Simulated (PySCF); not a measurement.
Job file and geometry (Å, from GFN2-xTB) of an NMR shielding run on SMILES CC[C@]1(BBr)C[C@@H](C)C1, C$_{7}$H$_{14}$BBr, GIAO PBE0/pcSseg-1 NMR shielding, non-relativistic, gas phase (PySCF 2.14.0, density-fitted response routines); density fitting, a coarse starting grid and PySCF grid level 2 are the driver's defaults:

```
$ OMP_NUM_THREADS=1 python probes_run.py task.json out

{"job": {"kind": "nmr", "xc": "PBE0", "basis": "pcSseg-1"}, "charge": 0, "multiplicity": 1}
C     -2.821132     0.381340    -0.090746
C     -1.566974     0.269386     0.770104
C     -0.402159    -0.372899     0.006376
B     -0.688405    -1.848684    -0.455448
Br     0.149543    -2.581332    -1.950295
C      0.909973    -0.370368     0.867832
C      1.495356     0.739612    -0.019617
C      2.851180     0.446482    -0.636132
C      0.285323     0.623163    -0.962011
H     -3.174515    -0.606987    -0.379088
H     -3.615294     0.883654     0.456369
H     -2.619453     0.947681    -0.997241
H     -1.271742     1.264003     1.112556
H     -1.790922    -0.334860     1.653177
H     -1.355679    -2.567084     0.189672
H      1.479656    -1.299065     0.820721
H      0.749668    -0.116156     1.913654
H      1.528477     1.700640     0.498301
H      2.836052    -0.506313    -1.161755
H      3.618488     0.403887     0.134762
H      3.120286     1.225508    -1.346435
H      0.543199     0.197819    -1.931018
H     -0.265679     1.547558    -1.124540
```

Question: Write the output of this run.

Answer: 
```
coarse grid: 83384 points
cycle   1  E = -2873.1399115025  dE = -2.280e-01  |g| = 8.099e-01  |ddm| = 4.315e+00
cycle   2  E = -2873.1284187947  dE =  1.149e-02  |g| = 6.169e-01  |ddm| = 9.286e-01
cycle   3  E = -2873.1955743091  dE = -6.716e-02  |g| = 1.698e-01  |ddm| = 6.924e-01
cycle   4  E = -2873.2026053928  dE = -7.031e-03  |g| = 4.114e-02  |ddm| = 2.143e-01
cycle   5  E = -2873.2029807385  dE = -3.753e-04  |g| = 1.012e-02  |ddm| = 4.868e-02
cycle   6  E = -2873.2030044267  dE = -2.369e-05  |g| = 1.761e-03  |ddm| = 9.436e-03
cycle   7  E = -2873.2030048791  dE = -4.524e-07  |g| = 6.784e-04  |ddm| = 2.164e-03
final grid: 177952 points
cycle   8  E = -2873.2031186640  dE = -1.055e-07  |g| = 9.016e-04  |ddm| = 3.626e-03
cycle   9  E = -2873.2031185168  dE =  1.472e-07  |g| = 1.206e-03  |ddm| = 2.063e-03
cycle  10  E = -2873.2031188484  dE = -3.316e-07  |g| = 6.881e-05  |ddm| = 1.189e-03
cycle  11  E = -2873.2031188497  dE = -1.221e-09  |g| = 1.213e-05  |ddm| = 7.829e-05
cycle  12  E = -2873.2031188497  dE = -3.456e-11  |g| = 4.834e-06  |ddm| = 2.040e-05
converged SCF energy = -2873.2031188497

GIAO shielding tensors (ppm)
atom      isotropic    diamagn.    paramagn.     s11        s22        s33       span
  0 C      171.665     247.065     -75.401    154.356    172.563    188.075     33.719
  1 C      147.207     245.190     -97.983    135.781    137.588    168.250     32.469
  2 C      145.999     255.436    -109.437    118.191    154.407    165.399     47.208
  3 B       21.007     191.845    -170.838    -43.582      2.966    103.636    147.217
  4 Br    2112.368    3125.822   -1013.454   1411.000   2079.547   2846.557   1435.557
  5 C      149.635     250.627    -100.992    128.304    145.741    174.859     46.555
  6 C      162.822     251.475     -88.654    152.958    163.544    171.963     19.005
  7 C      162.756     245.667     -82.911    151.847    152.059    184.363     32.516
  8 C      153.260     249.423     -96.163    135.325    154.934    169.522     34.196
  9 H       31.177      29.480       1.698     26.375     30.355     36.802     10.427
 10 H       30.605      27.683       2.922     25.726     27.246     38.843     13.117
 11 H       30.747      30.534       0.212     26.240     30.787     35.213      8.973
 12 H       29.925      32.657      -2.732     25.441     30.181     34.152      8.711
 13 H       29.617      31.864      -2.246     25.497     28.635     34.720      9.224
 14 H       24.204      30.212      -6.008     21.168     23.540     27.903      6.734
 15 H       30.404      33.152      -2.749     28.257     28.962     33.992      5.734
 16 H       29.977      33.019      -3.041     26.229     28.307     35.397      9.168
 17 H       29.273      33.056      -3.783     24.014     29.349     34.455     10.440
 18 H       30.511      30.441       0.070     25.345     31.797     34.392      9.047
 19 H       30.614      28.486       2.129     26.101     27.638     38.104     12.003
 20 H       30.520      28.577       1.942     26.362     27.388     37.808     11.447
 21 H       29.110      33.781      -4.670     26.328     29.217     31.785      5.457
 22 H       29.900      33.386      -3.486     26.260     28.697     34.742      8.482
```

Relativistic effects, spin–orbit coupling among them, are left out; they matter for Br and for the light atoms bonded to it.

Size and cost of the density-fitted run: 247 basis functions, 110 s wall time on 1 thread of an Arm Neoverse N1, shared host; peak memory 1.1 GiB.
